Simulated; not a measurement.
Cs3+, configuration [Kr] 4d9.75 5s2 5p4 6s0.25 (fractional occupations, a model configuration). Calculated with a radial shooting solver on a logarithmic mesh with Libxc functionals: scalar-relativistic Kohn-Sham, PBE, spin-polarised, spherical densities, finite nucleus; open shells are filled with parallel spins first (spin-orbit coupling, left out, can overturn this in heavy ions); Fermi nuclear charge, rms radius 4.8041 fm.

Local quantities along the radius. ELF = 1/(1 + alpha^2) is the electron localisation function; alpha = (tau - tau_W)/tau_unif compares the Pauli kinetic energy density with that of the uniform gas (summed over spins). tau is taken from the large components.

```
   r/bohr * ELF (the largest magnitude, 0.999, reaches the edge; | marks zero)
0.0009123 |                                                      *
 0.001227 |                                                      *
 0.001662 |                                                      *
 0.002235 |                                                      *
 0.003005 |                                                      *
 0.004072 |                                                      *
 0.005475 |                                                      *
 0.007421 |                                                      *
 0.009977 |                                                      *
  0.01341 |                                                     *
  0.01818 |                                                 *
  0.02444 |                                     *
  0.03286 |                    *
  0.04453 |                  *
  0.05987 |                                *
   0.0805 |                                        *
   0.1091 |                               *
   0.1467 |                 *
   0.1988 |                              *
   0.2673 |                                         *
   0.3593 |                        *
    0.487 |             *
   0.6547 |                                        *
   0.8803 |                                   *
    1.193 |               *
    1.604 |                             *
    2.157 |                                        *
    2.923 |              *
    3.929 |  *
    5.325 |           *
     7.16 |                                *
```

On this mesh the ELF has minima near r = 0.038, 0.15, 0.42, 1.2, 3.9 bohr, which separate the shells, and maxima near 0.080 (0.75), 0.27 (0.76), 0.76 (0.76), 2.2 (0.74).

Cost: the calculation behind this took 0.24 s on one thread (processor not recorded).
